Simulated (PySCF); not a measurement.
Mean polarisability (bohr³) of eight silicon and germanium compounds: PBE beside CAM-B3LYP, computed with PySCF for isolated molecules in the bases named; differences from unrounded values. The eight are the first of their class met in an unordered collection, after screening for sound electronic states; none was chosen by its value. Each molecule has one DFT geometry for both levels.

| molecule | basis | CAM-B3LYP |
|---|---|---|
| GeFCl₂Br, SMILES [F][Ge]([Cl])([Cl])[Br] | def2-TZVP | 69.5 |
| C₂H₆ClNSi₂, SMILES [SiH2](C#C[SiH2]N)Cl | def2-TZVP | 92.8 |
| Si(SH)4 (H4S4Si), SMILES S[Si](S)(S)S | def2-TZVP | 99.4 |
| Si(Cl)(Br)(Me)(NH2) (CH5BrClNSi), SMILES C[Si](N)(Cl)Br | def2-TZVP | 73.3 |
| H₁₀N₂Si₃, SMILES N[SiH2]N[SiH2][SiH3] | def2-TZVP | 96.5 |
| (methylsilylamino)silylmethane (C₂H₁₁NSi₂), SMILES C[SiH2]N[SiH2]C | def2-TZVP | 82.9 |
| Si(CF3)(H)2(OH) (CH3F3OSi), SMILES O[SiH2]C(F)(F)F | def2-TZVP | 41.6 |
| C3H8N2Si, SMILES N[C@@H]1CN=C1[SiH3] | def2-TZVP | 74.9 |

Q: Estimate the PBE values and say how PBE differs from CAM-B3LYP over the set. (Estimate from the structure and the level; the computed values follow.)

A: 
```json
[
 {"molecule": "GeFCl₂Br, SMILES [F][Ge]([Cl])([Cl])[Br]", "PBE": "72.8", "difference": "3.3"},
 {"molecule": "C₂H₆ClNSi₂, SMILES [SiH2](C#C[SiH2]N)Cl", "PBE": "99.4", "difference": "6.6"},
 {"molecule": "Si(SH)4 (H4S4Si), SMILES S[Si](S)(S)S", "PBE": "104.3", "difference": "4.9"},
 {"molecule": "Si(Cl)(Br)(Me)(NH2) (CH5BrClNSi), SMILES C[Si](N)(Cl)Br", "PBE": "77.1", "difference": "3.8"},
 {"molecule": "H₁₀N₂Si₃, SMILES N[SiH2]N[SiH2][SiH3]", "PBE": "103.1", "difference": "6.6"},
 {"molecule": "(methylsilylamino)silylmethane (C₂H₁₁NSi₂), SMILES C[SiH2]N[SiH2]C", "PBE": "87.6", "difference": "4.6"},
 {"molecule": "Si(CF3)(H)2(OH) (CH3F3OSi), SMILES O[SiH2]C(F)(F)F", "PBE": "44.2", "difference": "2.6"},
 {"molecule": "C3H8N2Si, SMILES N[C@@H]1CN=C1[SiH3]", "PBE": "79.5", "difference": "4.7"}
]
```
PBE lies below CAM-B3LYP in 0 and above it in 8 of the eight; the mean signed difference is 4.6 and the largest 6.6 bohr³.
